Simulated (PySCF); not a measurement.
Broadened absorption spectrum of C6H8O2

Species: C₆H₈O₂.
Geometry (GFN2-xTB, Å), atoms numbered from 1 in this order:
```
atom  x, y, z in Å
C1     2.4102    0.8236   -0.0625
C2     1.6850   -0.2075    0.3261
C3     0.3626   -0.0946    1.0189
C4    -0.7315   -0.7596    0.1951
C5    -1.1788   -0.0189   -1.0748
C6    -2.4927    0.0964   -0.3248
O7    -3.5628    0.5661   -0.5333
O8    -2.0483   -0.5715    0.7680
H9     3.3586    0.6987   -0.5554
H10    2.0901    1.8391    0.1048
H11    2.0276   -1.2182    0.1473
H12    0.4077   -0.5907    1.9919
H13    0.1029    0.9529    1.1826
H14   -0.5349   -1.8272    0.0618
H15   -1.2273   -0.6047   -1.9886
H16   -0.6760    0.9250   -1.2685
```

Level of theory: TDDFT CAM-B3LYP/def2-SVPD, vertical, gas phase, core orbitals frozen in the response (PySCF 2.14.0, density-fitted response routines).

Each state is given a Gaussian of 0.4 eV full width at half maximum, with ε(max) = 2.175×10⁸ f / Δν̃ (Δν̃ the width in cm⁻¹). The cross-section is σ = 3.8235×10⁻²¹ ε cm², given in Mb (10⁻¹⁸ cm²). The width is an assumption, not a result. The curve ends short of the highest state used, and states not computed would add to its high-energy end.

(λ (nm), σ (Mb)): (159.5, 35.17), (161.5, 59.41), (163.6, 91.06), (165.6, 105.64), (167.6, 93.75), (169.7, 62.72), (171.7, 33.39), (173.7, 14.19), (175.8, 4.61), (177.8, 1.29), (179.8, 0.30), (181.8, 0.06), (183.9, 0.01), (185.9, 0.00), (187.9, 0.00), (190.0, 0.00), (192.0, 0.00), (194.0, 0.01), (196.1, 0.01), (198.1, 0.02), (200.1, 0.04), (202.1, 0.06), (204.2, 0.08), (206.2, 0.10), (208.2, 0.10), (210.3, 0.09), (212.3, 0.07), (214.3, 0.05), (216.4, 0.03), (218.4, 0.02), (220.4, 0.01), (222.4, 0.01), (224.5, 0.00), (226.5, 0.00), (228.5, 0.00), (230.6, 0.00)

Q: Where are the band maxima, and which computed states make them?

A: 207 nm (5.98 eV), ε about 26, made up of S1 (100%); 166 nm (7.48 eV), ε about 28000, made up of S2 (94%) (ε in L mol⁻¹ cm⁻¹; maxima over ε = 5, shares over 10%). The states used: S1 5.98 eV (f 0.0004); S2 7.47 eV (f 0.387); S3 7.60 eV (f 0.028); S4 7.91 eV (f 0.0088); S5 7.97 eV (f 0.036); S6 8.10 eV (f 0.073); S7 8.14 eV (f 0.0097); S8 8.37 eV (f 0.022).

Q: On this curve, what absorbance would a 10⁻⁵ mol/L sample give at 222 nm over a 1 cm path?

A: 222 nm is 5.585 eV, where ε is about 1.8 L mol⁻¹ cm⁻¹, so A = ε c l ≈ 1.8e-05 (Beer–Lambert, with the gas-phase spectrum and the assumed width).

Q: What would ε be at 7.48 eV, the highest of these maxima, with half the width (0.2 eV)?

A: About 53600 L mol⁻¹ cm⁻¹ against 27600, a factor of about 1.9; a lone state at its own centre would give exactly 2.

Q: Coming from long wavelengths, where does ε first pass 100 L mol⁻¹ cm⁻¹?

A: At about 179 nm (6.91 eV), 0.93 eV above S1.

One conformer stands for the species.

Cost: the TDDFT CAM-B3LYP/def2-SVPD run behind this (16 atoms in its input) took 61 s on one thread (processor not recorded).
